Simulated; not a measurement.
Results of a calculation; reference values are marked as such.
La, 57 electrons, occupied as [Xe] 5d1 6s2. Level of theory: Dirac Kohn-Sham, PBE, spin-unpolarised, spherical densities, finite nucleus; open shells fill j = l - 1/2 first; Fermi nuclear charge, rms radius 4.855 fm (a radial shooting solver on a logarithmic mesh with Libxc functionals).

Spin-orbit splittings of the eigenvalues, e(l+1/2) - e(l-1/2), with zeta = 2 splitting/(2l+1) and mean radii in bohr:

\begin{tabular}{lrrrrr}
shell & occ. & splitting (eV) & zeta (eV) & <r> j=l-1/2 & <r> j=l+1/2 \\ \hline
2p & 6 & 413.1 & 275.4 & 0.08991 & 0.09601 \\
3p & 6 & 80.52 & 53.68 & 0.2747 & 0.2867 \\
3d & 10 & 17.23 & 6.890 & 0.2577 & 0.2615 \\
4p & 6 & 17.13 & 11.42 & 0.6746 & 0.7016 \\
4d & 10 & 2.973 & 1.189 & 0.7621 & 0.7717 \\
5p & 6 & 2.505 & 1.670 & 1.750 & 1.831 \\
5d & 1 & 0.1869 & 0.07478 & 2.969 & 3.038 \\
6p & 0 & 0.1699 & 0.1133 & 5.802 & 6.085 \\
\end{tabular}

Timing: the calculation behind this needed 0.2 s on one thread (processor not recorded).
